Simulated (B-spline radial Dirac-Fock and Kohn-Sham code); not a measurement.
**Scattering functions of Es**

System: neutral einsteinium, [Rn] 5f12 7s1 (an excited configuration).

The run's input, task.json:

```json
{"items": [{
  "Z": 99,
  "q": 0,
  "cfg": [[1, 0, 2], [2, 0, 2], [2, 1, 6], [3, 0, 2], [3, 1, 6], [3, 2, 10], [4, 0, 2], [4, 1, 6], [4, 2, 10], [4, 3, 14], [5, 0, 2], [5, 1, 6], [5, 2, 10], [5, 3, 12], [6, 0, 2], [6, 1, 6], [7, 0, 1]],
  "A": 252,
  "rrms": 5.8505,
  "do": ["scatter"],
  "s": [0.0, 0.06, 0.07, 0.09, 0.11, 0.14, 0.17, 0.21, 0.26, 0.33, 0.4, 0.5, 0.62, 0.76, 0.94, 1.16, 1.44, 1.78, 2.2, 2.72, 3.36, 4.16, 5.14],
  "pz": [0, 0.1, 0.2, 0.3, 0.4, 0.5, 0.6, 0.8, 1.0, 1.2, 1.4, 1.6, 1.8, 2.0, 2.5, 3.0, 4.0, 5.0, 7.0, 10.0, 15.0, 20.0, 30.0, 40.0, 60.0, 100.0],
  "hv_scatter": [1000, 5000, 20000, 30000, 50000, 200000, 500000, 1000000]
}]}
```

Launch: `python xray_run.py task.json out`

Model: Dirac-Fock orbitals of the configuration average with a finite nucleus. Program: a B-spline atomic structure program. f₀ is the Fourier transform of the spherical electron density, S the Waller-Hartree incoherent function, and s = sin θ/λ.

```tsv
s (Å⁻¹)	f₀	S
0	99.000	0.000
0.06	96.966	2.516
0.07	96.321	3.194
0.09	94.870	4.608
0.11	93.254	6.063
0.14	90.601	8.251
0.17	87.756	10.348
0.21	83.801	12.907
0.26	78.851	15.791
0.33	72.346	19.535
0.4	66.597	23.063
0.5	59.695	27.684
0.62	53.028	32.675
0.76	46.826	37.896
0.94	40.575	43.791
1.16	34.656	50.005
1.44	28.685	56.231
1.78	22.922	61.735
2.2	17.929	67.125
2.72	14.464	72.775
3.36	12.072	78.275
4.16	9.593	82.982
5.14	7.115	86.743
```

f₀ starts at the number of electrons, 99, and has fallen to half at s ≈ 0.70 Å⁻¹. The sum of ⟨r²⟩ over the electrons is 85.47 bohr². It fixes the forward electron scattering factor, f_e(0) = (a₀/3)Σ⟨r²⟩ = 15.076 Å.

Values without a named source are computed, but for edge energies of neutral atoms, which are taken from tables.
